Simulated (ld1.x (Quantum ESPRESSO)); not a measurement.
**Logarithmic derivatives: Nd (Z = 60), PAW**

ld1.x (Quantum ESPRESSO) 7.5 input, shortened:

```
&input
   title='Nd', zed=60., rel=1, dft='PW91', iswitch=3,
   config='[Xe] 4f4 5d0 6s1 6p0'
 /
 &inputp
   pseudotype=3, lpaw=.true., tm=.true., lloc=-1, rcloc=2.70,
   nlcc=.true., new_core_ps=.true.,
   which_augfun='BESSEL', rmatch_augfun=0.80
 /
8
5S  1  0   2.00   0.00  1.85  2.35  0.0
6S  2  0   1.00   0.00  1.85  2.35  0.0
5P  2  1   6.00   0.00  2.50  3.10  0.0
6P  3  1   0.00   0.00  2.50  3.10  0.0
5D  3  2   0.00   0.00  2.40  2.70  0.0
5D  3  2   0.00   1.85  2.40  2.70  0.0
4F  4  3   4.00   0.00  0.95  1.05  0.0
4F  4  3   0.00  -0.20  0.95  1.05  0.0
 &test
   configts(1)='4f4 5s2 5p6 5d0 6s1 6p0'
 /
```

The phase is arctan(r·u′/u) with u = r·R(r), unwrapped; energies in Ry, scanned from -5 to 5 Ry. A pole is an energy at which the radial function vanishes at the test radius. The pseudo phase is shifted by a multiple of π to meet the all-electron one at the reference energy, and phase errors are pseudo minus all-electron; the curves can meet again beyond the range given. Levels narrower than the energy grid can be missing from the lists of poles.

Problem. For each channel, where are the poles, and over which energies does the pseudopotential scatter like the atom?

Solution.

| channel | radius (bohr) | reference energy (Ry) | poles, all-electron | poles, pseudo | unbroken range about the reference energy with phases within 0.05 rad | phase error 1 Ry above the reference energy (rad) |
| --- | --- | --- | --- | --- | --- | --- |
| s | 3.36 | -0.60 | -3.39, 1.25 | -3.39, 1.27 | below 3.3 | +0.001 |
| p | 3.36 | -0.39 | -1.97, 2.27 | -1.97, 0.79 | -0.4 to -0.3 | -0.477 |
| d | 3.36 | -0.54 | -0.03, 4.13 | -0.03, 3.67 | below 3.8 | -0.004 |
| f | 3.36 | -0.57 | -0.54, 2.24 | -0.53, 2.26 | below 3.7 | +0.000 |

The ghost test of this file was not conclusive. Its overlap operator is not positive definite in a basis up to 400 Ry (lowest eigenvalue s -0.03, p -18.97), so the file is unfit for use: the generalised eigenproblem breaks down once the basis is large enough, and its test numbers describe a broken file.

Phases in the s channel:

```csv
E (Ry),all-electron,pseudo
-5.00,1.417,1.417
-4.74,1.411,1.411
-4.48,1.403,1.403
-4.22,1.394,1.394
-3.96,1.380,1.381
-3.70,1.354,1.354
-3.44,-0.336,-0.340
-3.18,-1.734,-1.734
-2.92,-1.765,-1.765
-2.66,-1.787,-1.787
-2.40,-1.810,-1.810
-2.14,-1.836,-1.836
-1.88,-1.871,-1.870
-1.62,-1.918,-1.918
-1.36,-1.990,-1.990
-1.10,-2.111,-2.111
-0.84,-2.355,-2.355
-0.58,-2.928,-2.929
-0.32,-3.786,-3.786
-0.06,-4.250,-4.249
0.20,-4.452,-4.451
0.46,-4.559,-4.558
0.72,-4.626,-4.625
0.98,-4.674,-4.672
1.24,-4.711,-4.709
1.50,-4.742,-4.739
1.76,-4.771,-4.767
2.02,-4.800,-4.794
2.28,-4.830,-4.822
2.54,-4.865,-4.854
2.80,-4.910,-4.892
3.06,-4.971,-4.941
3.32,-5.068,-5.011
3.58,-5.251,-5.125
3.84,-5.684,-5.345
4.10,-6.594,-5.851
4.36,-7.224,-6.710
4.62,-7.474,-7.236
4.88,-7.594,-7.462
```

Timing: the run behind this took 2.6 s of wall time on one thread (processor not recorded).
